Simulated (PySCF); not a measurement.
This PySCF input asks for the NMR shieldings of `InChI=1S/C3H16Si4/c1-6-3(5)7-2-4/h3H,2,6-7H2,1,4-5H3/t3-/m0/s1`; the geometry comes from PBE0-D3(BJ)/def2-SVP.

```python
import basis_set_exchange as bse
import numpy as np
from pyscf import gto, dft
from pyscf.prop import nmr

atoms = """
C     2.581348   -0.598809   -1.011372
Si    1.396041    0.822649   -0.690013
C     0.283816    0.478293    0.799876
Si    1.259005    0.383340    2.408961
Si   -0.834665   -1.022328    0.566124
C    -1.896659   -0.870028   -0.980521
Si   -2.958687    0.679987   -1.068721
H     3.211993   -0.379983   -1.886634
H     2.036498   -1.535180   -1.209094
H     3.243487   -0.769032   -0.148385
H     0.549352    1.046695   -1.906055
H     2.166459    2.083005   -0.442470
H    -0.379817    1.359701    0.901385
H     2.099440    1.608043    2.589324
H     2.164835   -0.807404    2.400672
H     0.338485    0.258932    3.581159
H    -1.730944   -1.167585    1.757394
H     0.011431   -2.255812    0.482875
H    -1.250697   -0.906153   -1.874802
H    -2.558939   -1.751871   -1.029628
H    -3.870511    0.642652   -2.253338
H    -3.792335    0.805459    0.167771
H    -2.102347    1.901484   -1.174044
"""
names = dict.fromkeys(["C", "Si", "H"], "pcSseg-1")
basis = {el: gto.basis.parse(bse.get_basis(n, elements=[el], fmt="nwchem")) for el, n in names.items()}
mol = gto.M(atom=atoms, basis=basis, charge=0, verbose=0)
mf = dft.RKS(mol, xc="PBE0")
mf.grids.level = 2
mf.grids.alignment = dft.numint.BLKSIZE   # the property module wants whole blocks of grid points
mf.conv_tol = 1e-9
mf.kernel()

calc = nmr.RKS(mf)   # GIAO
C = mf.mo_coeff
Co = C[:, mf.mo_occ > 0]
resp = mf.gen_response(singlet=True, hermi=2)
def vind(x):   # induced exchange potential for any number of trial vectors
    d = np.einsum("pi,xij,qj->xpq", C, 2 * x.reshape(-1, C.shape[1], Co.shape[1]), Co, optimize=True)
    return np.einsum("xpq,pi,qj->xij", resp(d - d.transpose(0, 2, 1)), C, Co, optimize=True).ravel()
mo1, _ = nmr.rhf.solve_mo1(calc, with_cphf=vind)
sigma = calc.kernel(mo1)
for i, s in enumerate(sigma):   # ppm
    print("%2d %-2s %9.2f" % (i, mol.atom_pure_symbol(i), np.trace(s) / 3))
```

Question: Give the expected output.

Answer: 
```
 0 C     193.21
 1 Si    390.88
 2 C     202.06
 3 Si    417.33
 4 Si    387.62
 5 C     197.84
 6 Si    421.86
 7 H      31.19
 8 H      30.97
 9 H      30.95
10 H      26.91
11 H      26.97
12 H      32.02
13 H      27.15
14 H      27.34
15 H      27.20
16 H      27.00
17 H      26.89
18 H      31.18
19 H      31.52
20 H      27.18
21 H      27.41
22 H      27.33
```

These numbers come from an equivalent density-fitted implementation of the same equations, which agrees with the script to about 0.01 ppm for H and up to a few tenths of a ppm for heavy atoms, so last digits may differ.

Question: Turn these shieldings into chemical shifts. Chemical shifts δ = σref − σ; TMS for $^{13}$C (σ = 184.41 ppm), $^{29}$Si (σ = 351.99 ppm), $^{1}$H (σ = 31.27 ppm), all at this level.

Answer: Averaging equivalent atoms: C 0: -8.8; C 5: -13.4; C 2: -17.7; Si 4: -35.6; Si 1: -38.9; Si 3: -65.3; Si 6: -69.9; H 17: 4.38; H 10: 4.36; H 11: 4.29; H 16: 4.27; H 13/14/15: 4.04; H 20/21/22: 3.96; H 7/8/9: 0.23; H 18: 0.09; H 19: -0.25; H 12: -0.75 ppm. 

Size and cost of the density-fitted run: 227 basis functions, 90 s wall time on 1 thread of an Arm Neoverse N1, shared host; peak memory 1.1 GiB.
